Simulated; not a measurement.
Cost and result up the ladder for trans-Si(OMe2)2Cl4 (C4H12Cl4O2Si) (23 atoms). Charge 0, multiplicity 1. Geometry: r2SCAN-D4/def2-SVP.

Cartesian coordinates in Å:
```
Si 0.058 0.055 0.011
O 1.436 -1.238 -0.573
C 1.206 -2.199 -1.620
C 2.582 -1.565 0.236
H 0.389 -1.820 -2.240
H 0.935 -3.169 -1.177
H 2.131 -2.279 -2.211
H 2.391 -2.500 0.783
H 3.448 -1.670 -0.435
H 2.739 -0.738 0.933
O -1.283 1.382 0.602
C -2.451 1.023 1.363
C -1.390 2.691 0.011
H -2.243 0.067 1.852
H -3.316 0.931 0.689
H -2.618 1.809 2.115
H -2.196 2.691 -0.739
H -1.601 3.409 0.818
H -0.430 2.919 -0.460
Cl 0.255 -0.618 2.071
Cl -0.153 0.715 -2.051
Cl -1.509 -1.425 -0.312
Cl 1.619 1.530 0.334
```

The program on 2 threads of AMD EPYC 7R13 on a shared host and a share (18 GiB) of an NVIDIA H100 80GB HBM3. Times are rough, and most runs start from the orbitals of an earlier one. r2SCAN0-D4/def2-TZVP serves as the yardstick here, not as an exact answer. Differences are given only for rows in sets of like size (and for xTB, whose basis is part of the method), since another set adds its own error. Binding counts from free atoms at the same level (Si triplet, O triplet, C triplet, H doublet, Cl doublet; other spins of the atoms weren't run), without zero-point energy or a counterpoise term.

Correlated methods freeze 31 core orbitals. The rows differ in basis, and correlated rows in double-zeta sets carry the largest basis error. Single mean-field runs in def2-TZVP are fitted with def2-universal-jkfit.

Correlated methods converge slowly with the basis, most of all in double-zeta sets.

```
                            level  functions  wall time
                  PBE-D4/def2-SVP        234      2.2 s
               BHLYP-D4/def2-TZVP        443      2.3 s
                 PBE0-D4/def2-SVP        234      2.3 s
                 PBE-D4/def2-TZVP        443      2.6 s
             r2SCAN0-D4/def2-TZVP        443      2.7 s
                    MP2/def2-TZVP        443      3.3 s
  PBE0-D4/def2-TZVP (with forces)        443      3.4 s
r2SCAN-D4/def2-TZVP (with forces)        443      3.5 s
                 CCSD(T)/def2-SVP        234        5 s
```

(1) Estimate what each level gives for the binding energy per atom (eV).

## Answers

(1) 
```json
{"level": "PBE-D4/def2-SVP", "binding energy per atom (eV)": "3.83", "difference from r2SCAN0-D4/def2-TZVP (eV)": "–"}
{"level": "BHLYP-D4/def2-TZVP", "binding energy per atom (eV)": "3.60", "difference from r2SCAN0-D4/def2-TZVP (eV)": "-0.08"}
{"level": "PBE0-D4/def2-SVP", "binding energy per atom (eV)": "3.77", "difference from r2SCAN0-D4/def2-TZVP (eV)": "–"}
{"level": "PBE-D4/def2-TZVP", "binding energy per atom (eV)": "3.79", "difference from r2SCAN0-D4/def2-TZVP (eV)": "0.11"}
{"level": "r2SCAN0-D4/def2-TZVP", "binding energy per atom (eV)": "3.68", "difference from r2SCAN0-D4/def2-TZVP (eV)": "0.00"}
{"level": "MP2/def2-TZVP", "binding energy per atom (eV)": "3.66", "difference from r2SCAN0-D4/def2-TZVP (eV)": "-0.02"}
{"level": "PBE0-D4/def2-TZVP (with forces)", "binding energy per atom (eV)": "3.73", "difference from r2SCAN0-D4/def2-TZVP (eV)": "0.05"}
{"level": "r2SCAN-D4/def2-TZVP (with forces)", "binding energy per atom (eV)": "3.74", "difference from r2SCAN0-D4/def2-TZVP (eV)": "0.06"}
{"level": "CCSD(T)/def2-SVP", "binding energy per atom (eV)": "3.52", "difference from r2SCAN0-D4/def2-TZVP (eV)": "–"}
```
